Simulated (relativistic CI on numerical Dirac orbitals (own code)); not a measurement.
# Slater and spin-orbit integrals, No75+

These numbers are calculated, not measured: Dirac-Coulomb-Breit CI, orbitals from a KLI potential per configuration, a model potential for QED, unscaled Slater integrals (own radial code, finite nucleus).

Slater integrals F^k, G^k are unscaled and averaged over j, outside the closed core [Ne]; ζ comes from projecting the Hamiltonian with its Breit term on Σ l·s of the shell.

- 3s2 3p6 3d9: ζ(3d) = 991860 cm⁻¹; <r>(3d) = 0.1167, <r^2>(3d) = 0.01581 (bohr units).
- 3s2 3p5 3d10: ζ(3p) = 8.6901e+06 cm⁻¹; <r>(3p) = 0.1266, <r^2>(3p) = 0.01878 (bohr units).
- 3s2 3p6 3d8 4s: F^2(3d,3d) = 875800, F^4(3d,3d) = 565170, ζ(3d) = 1.0014e+06, G^2(3d,4s) = 103400 cm⁻¹; <r>(3d) = 0.1163, <r^2>(3d) = 0.01569, <r>(4s) = 0.2394, <r^2>(4s) = 0.06486 (bohr units).

Problem. Give the Racah parameters of the d shell in 3s2 3p6 3d8 4s.

Solution. B = F²/49 − 5F⁴/441 = 11466 cm⁻¹ and C = 35F⁴/441 = 44855 cm⁻¹.

Averages of the first 10 configurations, taken without configuration mixing, which lowers the lowest level and can move excited configurations by several eV; other configurations of the list can lie among them:

```tsv
Configuration	Parity	States	Average energy above the lowest level (eV)
3s2 3p6 3d9	even	10	123.8
3s2 3p5 3d10	odd	6	1443.8
3s 3p6 3d10	even	2	2933.2
3s2 3p6 3d8 4s	even	90	3668.6
3s2 3p6 3d8 4p	odd	270	4234.0
3s2 3p4 3d10 4s	even	30	6295.6
3s2 3p6 3d8 4d	even	450	4736.3
3s2 3p5 3d9 4s	odd	120	4975.9
3s2 3p6 3d8 4f	odd	630	5041.4
3s2 3p4 3d10 4p	odd	90	6861.9
```

Time and hardware: the calculation behind this took 0.8 s on one thread (processor not recorded).
